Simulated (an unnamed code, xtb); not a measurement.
## Two isomers of C6H7S+

We compare X, `Cc1ccc[s+]c1`, a singlet, with Y, `Cc1cc[s+]cc1`, a singlet. Both are isolated ions in the gas phase, relaxed with PBE-D3(BJ)/def2-SVP.

Runs give these differences E(Y) − E(X): GFN2-xTB −8.47 kJ/mol; HF/STO-3G −13.58 kJ/mol (at GFN2-xTB geometries); r2SCAN-D4/def2-SVP −8.52 kJ/mol (at GFN2-xTB geometries).

Question: Estimate E(Y) − E(X) at the level CCSD(T)/def2-SVP + ΔMP2/def2-TZVPP.

Answer: Calculated at CCSD(T)/def2-SVP + ΔMP2/def2-TZVPP: E(Y) − E(X) = −4.62 kJ/mol, so structure Y lies lower.

Level by level:

| level | geometry | E(Y) − E(X) (kJ/mol) | departure from the last row (kJ/mol) | job, with rough time for the two |
| --- | --- | --- | --- | --- |
| GFN2-xTB | GFN2-xTB | −8.47 | −3.85 | optimisation |
| HF/STO-3G | GFN2-xTB | −13.58 | −8.96 | single point, 0.36 s |
| r2SCAN-D4/def2-SVP | GFN2-xTB | −8.52 | −3.90 | single point, 3.6 s |
| PBE-D3(BJ)/def2-SVP | PBE-D3(BJ)/def2-SVP | −7.73 | −3.11 | optimisation, 18 s |
| HF/def2-SVP | PBE-D3(BJ)/def2-SVP | −11.48 | −6.85 | part of the CCSD(T) run |
| MP2/def2-SVP | PBE-D3(BJ)/def2-SVP | −1.41 | +3.21 | part of the CCSD(T) run |
| CCSD(T)/def2-SVP | PBE-D3(BJ)/def2-SVP | −5.52 | −0.90 | single point |
| CCSD(T)/def2-SVP + ΔMP2/def2-TZVPP | PBE-D3(BJ)/def2-SVP | −4.62 |  | single point, 55 s |

As drawn, both hold the same kinds of bond in the same numbers.

MP2/def2-SVP finds them nearly level. The largest departure from CCSD(T)/def2-SVP + ΔMP2/def2-TZVPP is that of HF/STO-3G, 8.96 kJ/mol. The last row adds to CCSD(T) the change of the MP2 difference between the two basis sets, here +0.90 kJ/mol.

With thermal terms from frequencies at re-optimised GFN2-xTB minima (ideal gas, soft modes damped towards free rotors, one conformer each, 298.15 K, 1 atm): the zero-point term adds −0.63 kJ/mol; ΔH is −5.09 and ΔG −5.42 kJ/mol.

The correlated steps freeze 11 core orbitals. Codes used: unnamed code, xtb 6.7.1; the last row on 4 threads of Arm Neoverse V1 on a shared host.
